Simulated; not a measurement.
Kr I, 36 electrons, occupied as [Kr]. Calculated with a radial shooting solver on a logarithmic mesh with Libxc functionals: Dirac Kohn-Sham, PBEsol, spin-unpolarised, spherical densities, point nucleus.

Unscreened Slater integrals over Kohn-Sham orbitals (eV). Large and small components are both included.

integral           value
F0(4p3/2,4p3/2)   12.595
F2(4p3/2,4p3/2)   6.4562
F0(4p3/2,4p1/2)   12.749
G2(4p3/2,4p1/2)   6.5316
F0(4p3/2,4s1/2)   13.864
G1(4p3/2,4s1/2)   8.9823
F0(4p3/2,3d5/2)   16.672
F2(4p3/2,3d5/2)   3.2454
G1(4p3/2,3d5/2)   1.0452
G3(4p3/2,3d5/2)  0.96620
F0(4p1/2,4p1/2)   12.909
F0(4p1/2,4s1/2)   14.073
G1(4p1/2,4s1/2)   9.2414
F0(4p1/2,3d5/2)   17.047
G3(4p1/2,3d5/2)   1.0239
F0(4s1/2,4s1/2)   15.618
F0(4s1/2,3d5/2)   20.049
G2(4s1/2,3d5/2)   1.6513
F0(3d5/2,3d5/2)   44.735
F2(3d5/2,3d5/2)   21.494
F4(3d5/2,3d5/2)   13.538

Run time: the run behind this took 0.12 s of wall time on one thread (processor not recorded).
